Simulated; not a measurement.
`C=[C]([SiH3])[InH][Cl]` + HCl → `[Cl][InH][Cl]` + `C=C[SiH3]` at 700 K and 1 bar (ligand exchange at the In–C bond).

Program: an electronic-structure code. Geometries: PBE0-D4/def2-TZVP. ΔE: electronic, gas phase. CCSD(T)/CBS is the MP2 limit (def2-TZVPP, def2-QZVPP) plus CCSD(T) − MP2 in def2-TZVPP, frozen cores. This one scheme is used for every species. Elements past krypton have def2 core potentials. For In outer-core shells are correlated without core-valence functions, which leaves a few kJ/mol of doubt a bond. One conformer a species, not always the lowest.

```csv
species,CCSD(T)/CBS energy (Eh),H − E (kJ/mol),S (J/(mol·K))
`C=[C]([SiH3])[InH][Cl]`,-1018.39870,258.9,534.3
HCl,-460.38127,38.4,211.8
`[Cl][InH][Cl]`,-1110.06218,65.6,374.3
`C=C[SiH3]`,-368.76077,234.3,375.6
```

H − E and S are ideal-gas, rigid-rotor, harmonic terms from PBE0-D4/def2-TZVP, for one conformer and one mirror image of each species. 1 Eh = 2625.50 kJ/mol, R = 8.31446 J/(mol·K).

By hand: ΔE, ΔH, ΔS and ΔG.

ΔE = (-1110.06218) + (-368.76077) − (-1018.39870) − (-460.38127) = -0.04298 Eh = -112.8 kJ/mol. Δ(H − E) = 65.6 + 234.3 − 258.9 − 38.4 = 2.6, so ΔH = -110.2 kJ/mol. ΔS = 374.3 + 375.6 − 534.3 − 211.8 = 3.8 J/(mol·K). ΔG = -110.2 − 700 × (3.8)/1000 = -112.9 kJ/mol.

By hand: the equilibrium constant, and the temperature at which ΔG would vanish if ΔH and ΔS stayed fixed.

log₁₀ K = −ΔG/(RT ln 10) = 8.4. ΔH and −TΔS have one sign here, so there is no such temperature. One of them is within its doubt of zero, so this could turn.

The number of gas molecules stays the same, so ΔS is small and ΔH decides. A doubt of 5 kJ/mol in ΔE shifts log₁₀ K by 0.4 here. Other conformers and mirror images would add mixing entropy, several J/(mol·K) or more a flexible species. Modes under 60 cm⁻¹, often nearly free rotors, make the harmonic entropy too high. These are equilibria of isolated gas molecules and say nothing of rates. Largest T1 diagnostic: 0.013 (customary marks: 0.02 for closed shells, 0.045 for open ones).

Wall-clock times of runs on species here (2 to 11 atoms): CCSD(T)/def2-QZVPP single point, 0.95 s on 2 threads; PBE0-D4/def2-TZVPP single point (4 runs), 0.2 to 1.9 s each on 2 to 4 threads; MP2/def2-QZVPP single point (3 runs), 6 to 12 s each on 2 to 4 threads; PBE0-D4/def2-TZVP relaxation (4 runs), 0.65 to 26 s each on 2 to 4 threads; CCSD(T)/def2-TZVPP single point (4 runs), 0.25 to 87 s each on 2 to 4 threads; PBE0-D4/def2-TZVP vibrational analysis (4 runs), 1.5 to 90 s each on 2 to 4 threads. The processor was AMD EPYC 9R45 (where recorded). Some hosts were shared, and the program was a development build.
